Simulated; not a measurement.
Reactions of C2H8NSc, SMILES `[CH3][Sc]([CH3])[NH2]`.

Program: an electronic-structure code. Geometries: PBE0-D4/def2-TZVP. ΔE: electronic, gas phase. CCSD(T)/CBS is the MP2 limit (def2-TZVPP, def2-QZVPP) plus CCSD(T) − MP2 in def2-TZVPP, frozen cores. This one scheme is used for every species. DFT in def2-TZVPP. For Sc outer-core shells are correlated without core-valence functions, which leaves a few kJ/mol of doubt a bond. Scalar relativity is left out up to krypton. One conformer a species, not always the lowest.

| reaction | CCSD(T)/CBS(def2) (eV) |
| --- | --- |
| `[CH3][Sc]([CH3])[NH2]` + `NB(S)O[SiH3]` → `[CH3][Sc]([NH2])[O][SiH3]` + `CB(N)S` | ? |
| `[CH3][Sc]([CH3])[NH2]` + `B[SiH2]F` → `[CH3][Sc]([CH3])[F]` + `B[SiH2]N` | -0.40 |
| `[CH3][Sc]([CH3])[NH2]` + H₂O → `[CH3][Sc]([CH3])[OH]` + NH₃ | -0.77 |
| `[CH3][Sc]([CH3])[NH2]` + `CNC(C)=S` → `[CH3][Sc]([CH3])[CH3]` + `CNC(N)=S` | 1.11 |

Q: Fill in the missing values. (An estimate is asked.)

A: The calculation gave: `[CH3][Sc]([CH3])[NH2]` + `NB(S)O[SiH3]` → `[CH3][Sc]([NH2])[O][SiH3]` + `CB(N)S`: -1.26 eV.

Largest T1 diagnostic: 0.015, for `CNC(C)=S`.

Wall-clock times of runs on species here: PBE0-D4/def2-TZVP vibrational analysis (11 runs), 0.8 s to 3.1 min each. They ran on 2 to 4 threads of various AMD EPYC, Arm Neoverse and Intel Xeon processors (where recorded), plus one NVIDIA H100 GPU for 2 of the runs. Some shared hosts and GPUs; development build.
